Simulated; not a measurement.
Reaction (substitution at a C–Si bond): `O[SiH2][SiH2]CF` + HBr → `FCBr` + `O[SiH2][SiH3]`

Computed with an electronic-structure code on PBE0-D4/def2-TZVP structures; ΔE is electronic, products minus reactants. CCSD(T)/CBS adds triple-zeta CCSD(T) − MP2 to the extrapolated MP2 energy (def2 sets, frozen cores). Functionals use def2-TZVPP. For Br outer-core shells are correlated without core-valence functions, which leaves a few kJ/mol of doubt a bond. Scalar relativity is left out up to krypton. One conformer a species, not always the lowest.

`O[SiH2][SiH2]CF`:

Z-matrix (Å, degrees):
```
Si
Si 1 2.351
O 1 1.655 2 112.0
H 1 1.490 2 109.3 3 123.8
H 1 1.485 2 109.8 3 -116.9
C 2 1.903 1 110.7 3 176.8
H 2 1.491 1 110.7 3 -62.0
H 2 1.491 1 111.0 3 58.0
H 3 0.958 1 117.5 2 65.4
F 6 1.392 2 110.2 1 53.8
H 6 1.095 2 111.5 1 173.8
H 6 1.095 2 111.0 1 -66.0
```

HBr:

```xyz
2

Br   -0.440    0.556    0.043
H     0.440   -0.556   -0.043
```

`FCBr`:

```xyz
5

F    -1.167    0.319   -0.655
C    -0.030    0.159    0.058
Br    0.739   -1.587   -0.266
H     0.709    0.893   -0.259
H    -0.251    0.215    1.121
```

`O[SiH2][SiH3]`:

Cartesian coordinates in Å:
```
O 1.632 -0.027 1.275
Si 0.914 0.445 -0.138
Si -1.227 -0.481 -0.406
H 1.180 0.180 2.093
H 0.800 1.931 -0.218
H 1.822 -0.017 -1.217
H -1.844 0.020 -1.665
H -2.102 -0.084 0.733
H -1.174 -1.967 -0.456
```

```json
{"species": "`O[SiH2][SiH2]CF`", "PBE0-D4 energy (Eh)": "-796.04469"}
{"species": "HBr", "PBE0-D4 energy (Eh)": "-2574.45906"}
{"species": "`FCBr`", "PBE0-D4 energy (Eh)": "-2712.91936"}
{"species": "`O[SiH2][SiH3]`", "PBE0-D4 energy (Eh)": "-657.57418"}
```

(1) Work out ΔE.

Largest T1 diagnostic among the species: 0.012.

Results:

(1) ΔE = (-2712.91936) + (-657.57418) − (-796.04469) − (-2574.45906) = 0.01021 Eh = +0.28 eV. CCSD(T)/CBS gives +0.30 eV.

The D4 term adds +0.04 eV with B3LYP and +0.02 eV with PBE0; it sums over pairs of atoms, weighted by their polarisabilities, and B3LYP, whose exchange is more repulsive, gets the larger term.

B3LYP here is the variant with VWN-RPA as its local correlation; programs differ in this.

Wall times of runs on species here (2 to 12 atoms): PBE0-D4/def2-TZVPP single point (4 runs), 0.5 to 3.8 s each on 2 to 4 threads; CCSD(T)/def2-TZVPP single point (4 runs), 0.89 s to 4.4 min each on 2 to 4 threads, plus one NVIDIA H100 GPU for one of the runs; PBE0-D4/def2-TZVP vibrational analysis (3 runs), 3.5 to 80 s each on 2 threads; PBE0-D4/def2-TZVP relaxation (4 runs), 2.5 to 54 s each on 2 to 4 threads. They ran on AMD EPYC 7R13 or Arm Neoverse V1 (where recorded). Some hosts and some GPUs were shared, and the program was a development build.
